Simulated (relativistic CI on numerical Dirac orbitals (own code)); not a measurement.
Radial Dirac CI calculation of Md III.

Command:

```sh
python run_levels.py task.json out
```

Input:

```
atom Md  Z=101  charge=2  electrons=99
nucleus A=258  rms_radius_fm=5.8921
hamiltonian dirac-coulomb  breit=on  qed=on  c_scale=1
orbitals kli  potential=per-configuration
slater_scale 1.2
correlation none
mixing on
grid step=0.0125 r_max=107.9
scf mixing=0.4 start=green max_iterations=150 tolerance=2e-08 node_fill=0.05
configurations
  [Rn] 5f13
  [Rn] 5f12 7s
  [Rn] 5f12 6d
  [Rn] 5f12 7p
  [Rn] 5f11 7s2
end
```

Output:

```
SCF 1: [Rn] 5f13
 iter      energy (Ha)   residual   last orbital (Ha)
    1    -35728.666988   3.26e+00     -3.39175
    2    -35787.611025   1.18e+00     -1.92693
    3    -35791.361280   4.77e-01     -1.66856
    4    -35792.072106   2.50e-01     -1.67789
    5    -35792.237320   8.43e-02     -1.62786
    6    -35792.239480   2.83e-02     -1.59602
    7    -35792.245294   1.51e-02     -1.60096
    8    -35792.249802   9.89e-04     -1.60736
    9    -35792.249715   5.48e-04     -1.60725
   10    -35792.249608   1.50e-05     -1.60702
   11    -35792.249605   1.11e-06     -1.60702
   12    -35792.249605   8.38e-07     -1.60702
   13    -35792.249605   1.19e-08     -1.60702
SCF 2: [Rn] 5f12 7s
 iter      energy (Ha)   residual   last orbital (Ha)
    1    -35732.876619   3.15e+00     -1.29462
    2    -35787.326700   1.19e+00     -0.86943
    3    -35791.287458   4.62e-01     -0.77570
    4    -35792.000064   2.29e-01     -0.76134
    5    -35792.101829   7.74e-02     -0.74838
    6    -35792.099765   2.49e-02     -0.73872
    7    -35792.105740   4.20e-03     -0.74064
    8    -35792.107724   4.19e-03     -0.74127
    9    -35792.106875   6.45e-06     -0.74081
   10    -35792.106884   4.38e-05     -0.74081
   11    -35792.106874   3.15e-07     -0.74080
   12    -35792.106874   2.80e-07     -0.74080
   13    -35792.106874   3.75e-09     -0.74080
SCF 3: [Rn] 5f12 6d
 iter      energy (Ha)   residual   last orbital (Ha)
    1    -35731.739390   3.16e+00     -1.71100
    2    -35787.273789   1.19e+00     -0.85145
    3    -35791.198170   4.66e-01     -0.70563
    4    -35791.916410   2.30e-01     -0.69854
    5    -35792.024157   8.06e-02     -0.67572
    6    -35792.024819   2.44e-02     -0.65887
    7    -35792.030454   4.30e-03     -0.66251
    8    -35792.032250   3.76e-03     -0.66380
    9    -35792.031538   3.02e-05     -0.66307
   10    -35792.031539   3.28e-05     -0.66306
   11    -35792.031533   5.19e-07     -0.66306
   12    -35792.031533   2.36e-07     -0.66306
   13    -35792.031533   5.04e-09     -0.66306
SCF 4: [Rn] 5f12 7p
 iter      energy (Ha)   residual   last orbital (Ha)
    1    -35732.961948   3.13e+00     -0.79230
    2    -35787.092189   1.19e+00     -0.57543
    3    -35791.091940   4.62e-01     -0.52798
    4    -35791.798548   2.17e-01     -0.51897
    5    -35791.893564   6.92e-02     -0.51303
    6    -35791.892064   2.44e-02     -0.50813
    7    -35791.898594   5.88e-04     -0.50900
    8    -35791.899328   3.77e-03     -0.50905
    9    -35791.898655   1.35e-04     -0.50887
   10    -35791.898637   4.27e-05     -0.50886
   11    -35791.898629   2.16e-07     -0.50886
   12    -35791.898629   5.84e-08     -0.50886
   13    -35791.898629   6.85e-09     -0.50886
SCF 5: [Rn] 5f11 7s2
 iter      energy (Ha)   residual   last orbital (Ha)
    1    -35736.546986   3.00e+00     -1.29462
    2    -35786.817358   1.20e+00     -0.89381
    3    -35790.994892   4.52e-01     -0.80759
    4    -35791.688964   1.79e-01     -0.80488
    5    -35791.745153   6.36e-02     -0.79437
    6    -35791.741447   2.07e-02     -0.78665
    7    -35791.747313   8.99e-04     -0.78921
    8    -35791.747680   2.24e-03     -0.78932
    9    -35791.747234   9.41e-05     -0.78904
   10    -35791.747215   3.62e-06     -0.78902
   11    -35791.747214   2.40e-07     -0.78902
   12    -35791.747214   1.06e-08     -0.78902
orbital energies (Ha): 5p3/2 -10.5986  5d3/2 -6.2958  5d5/2 -5.7463  6s -3.0669  6p1/2 -2.1854  6p3/2 -1.6070  5f5/2 -1.0481  5f7/2 -0.9705
configuration averages (Ha): Dirac-Coulomb, Breit, QED
  5f13                        -35792.249605   53.189748   38.139413
  5f12 7s                     -35792.106874   53.194422   38.141589
  5f12 6d                     -35792.031533   53.193746   38.140411
  5f12 7p                     -35791.898629   53.194276   38.140682
  5f11 7s2                    -35791.747214   53.199757   38.144158
levels: no., configuration, term, J, E (cm-1), weight
   1 5f13                   2F*  7/2              0.0  1.00
   2 5f12 7s                4H   13/2         13953.2  0.95
   3 5f12 7s                2H   11/2         15557.9  0.62
   4 5f13                   2F*  5/2          16272.6  1.00
   5 5f12 6d                4F   9/2          18167.2  0.46
   6 5f12 7s                2F   7/2          20648.6  0.38
   7 5f12 6d                4F   9/2          21552.0  0.37
   8 5f12 6d                2K   15/2         25244.2  0.53
   9 5f12 6d                4G   11/2         25828.9  0.77
  10 5f12 6d                4F   7/2          26731.9  0.49
  11 5f12 6d                4K   17/2         27567.5  0.98
  12 5f12 7s                4H   9/2          29820.5  0.57
  13 5f12 7s                4H   11/2         30060.0  0.63
  14 5f12 6d                2F   5/2          30063.4  0.29
lowest total energy -35700.953405 Ha
end: converged
```

Against the reference input this run has: Slater scale 1.2. The reference run ends at -35700.952616 Ha with Breit and QED terms.

With so few configurations and no correlation, terms lie too far apart (by 10 to 50 % or more near neutrality), their order can be wrong, and levels of other configurations are missing. Levels that differ in their count of f electrons can be misplaced by tens of thousands of cm⁻¹.
